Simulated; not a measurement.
The same group exchange along the group B, Al, Ga, In.

Calculated with an electronic-structure code (gas phase, PBE0-D4/def2-TZVP geometries, no zero-point term in ΔE). CCSD(T)/CBS adds triple-zeta CCSD(T) − MP2 to the extrapolated MP2 energy (def2 sets, frozen cores). This one scheme is used for every species. Double bonds are as drawn, so ΔE can hold a change between cis and trans. Elements past krypton have def2 core potentials. For Ga, In outer-core shells are correlated without core-valence functions, which leaves a few kJ/mol of doubt a bond. Scalar relativity is left out up to krypton. Each species was taken in one conformer, which may not be the lowest. Close contacts that the SMILES don't draw, and that count in the energies: Al···F 1.96 Å in `F[CH](F)[AlH2]`.

```
                                            reaction  MP2/CBS(def2) (kJ/mol)  CCSD(T)/CBS(def2) (kJ/mol)
             `BC(F)F` + `C=CF` → `F/C=C/C(F)F` + BH₃                       5                           7
`F[CH](F)[AlH2]` + `C=CF` → `F/C=C/C(F)F` + `[AlH3]`                      -5                          -4
`F[CH](F)[GaH2]` + `C=CF` → `F/C=C/C(F)F` + `[GaH3]`                     -14                         -13
`F[CH](F)[InH2]` + `C=CF` → `F/C=C/C(F)F` + `[InH3]`                     -20                         -21
```

Largest T1 diagnostic: 0.014, for `[InH3]`.

Wall times of runs on species here (4 to 9 atoms): PBE0-D4/def2-TZVP relaxation (10 runs), 1.1 s to 1.8 min each; PBE0-D4/def2-TZVP vibrational analysis (10 runs), 3.5 to 99 s each. They ran on 2 to 4 threads of various AMD EPYC and Arm Neoverse processors (where recorded). Some hosts were shared, and the program was a development build.
